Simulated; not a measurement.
Reaction (redistribution): `N[SiH](F)[O][SbH2]` + `CBC(C)N` → `C[CH](N)[SbH2]` + `CBO[SiH](N)F`

Computed with an electronic-structure code on PBE0-D4/def2-TZVP structures; ΔE is electronic, products minus reactants. CBS: MP2 limit from def2 TZ/QZ plus the TZ coupled-cluster correction, frozen cores. DFT in def2-TZVPP. Elements past krypton have def2 core potentials. For Sb outer-core shells are correlated without core-valence functions, which leaves a few kJ/mol of doubt a bond. Each species was taken in one conformer, which may not be the lowest.

`N[SiH](F)[O][SbH2]`:

Z-matrix (Å, degrees):
```
Si
F 1 1.597
O 1 1.615 2 112.4
N 1 1.707 2 104.0 3 118.4
Sb 1 3.205 2 102.8 3 30.1
H 1 1.476 2 106.5 3 -117.0
H 4 1.007 1 120.1 2 31.4
H 4 1.007 1 120.8 2 178.1
H 5 1.714 1 115.9 2 -115.2
H 5 1.718 1 93.5 2 152.7
```

`CBC(C)N`:

```xyz
15

C     1.492   -1.474   -0.126
B     0.058   -1.028    0.276
C    -0.601    0.309   -0.204
C    -1.168    1.090    0.982
N     0.283    1.178   -0.972
H     1.390   -1.998   -1.091
H     2.173   -0.638   -0.301
H     1.948   -2.194    0.555
H    -0.639   -1.749    0.940
H    -1.480   -0.035   -0.793
H    -1.695    1.986    0.638
H    -0.366    1.418    1.647
H    -1.873    0.484    1.555
H    -0.225    1.966   -1.356
H     0.703    0.685   -1.749
```

`C[CH](N)[SbH2]`:

```xyz
12

C     0.167   -0.799   -0.967
C    -0.519    0.274   -0.151
N    -1.428   -0.325    0.801
Sb    0.928    1.646    0.828
H     0.807   -0.366   -1.736
H    -0.583   -1.436   -1.447
H     0.794   -1.434   -0.334
H    -1.104    0.918   -0.812
H    -1.943    0.365    1.332
H    -0.937   -0.920    1.458
H     2.031    1.746   -0.479
H     1.786    0.329    1.508
```

`CBO[SiH](N)F`:

Cartesian coordinates in Å:
```
C -1.298 -2.053 -0.713
B -1.080 -0.539 -0.417
O 0.158 -0.061 -0.130
Si 0.719 1.449 0.167
N 1.902 1.291 1.361
F 1.269 1.994 -1.229
H -1.741 -2.177 -1.708
H -0.384 -2.647 -0.659
H -2.035 -2.470 -0.018
H -2.003 0.239 -0.433
H -0.330 2.398 0.583
H 2.321 2.094 1.800
H 2.501 0.483 1.397
```

CCSD(T)/CBS gives -100.9 kJ/mol.

**Question.** Another level gave -102.9 kJ/mol. Which?
A. MP2/def2-TZVPP
B. ωB97X-V/def2-TZVPP
C. CCSD/def2-TZVPP
D. HF/def2-TZVPP

**Answer.** C. CCSD/def2-TZVPP -102.9, MP2/def2-TZVPP -108.6, HF/def2-TZVPP -97.9, ωB97X-V -92.5 kJ/mol.

Largest T1 diagnostic among the species: 0.013.

In def2-TZVPP, CCSD(T) changes the Hartree–Fock value by −6.8 kJ/mol (the triples alone add −1.7 kJ/mol) and MP2 changes it by −10.7 kJ/mol.

CCSD(T)/CBS has its own doubt, a few kJ/mol and more with outer-core shells, so smaller differences from it don't rank the levels.

Wall-clock times of runs on species here (10 to 15 atoms): PBE0-D4/def2-TZVPP single point (4 runs), 2.2 to 3.9 s each on 2 to 4 threads, plus one NVIDIA H100 GPU for one of the runs; wB97X-V/def2-TZVPP single point (4 runs), 2.2 to 10 s each on 2 to 4 threads, plus one NVIDIA H100 GPU for one of the runs; PBE0-D4/def2-TZVP relaxation (4 runs), 25 to 73 s each on 2 to 4 threads, plus one NVIDIA H100 GPU for one of the runs; PBE0-D4/def2-TZVP vibrational analysis, 3.2 min on 4 threads; CCSD(T)/def2-TZVPP single point (4 runs), 4.2 s to 15 min each on 2 to 4 threads, plus one NVIDIA H100 GPU for one of the runs. They ran on AMD EPYC 7R13 or Arm Neoverse V1. The hosts and some GPUs were shared with other jobs. The program was a development build.
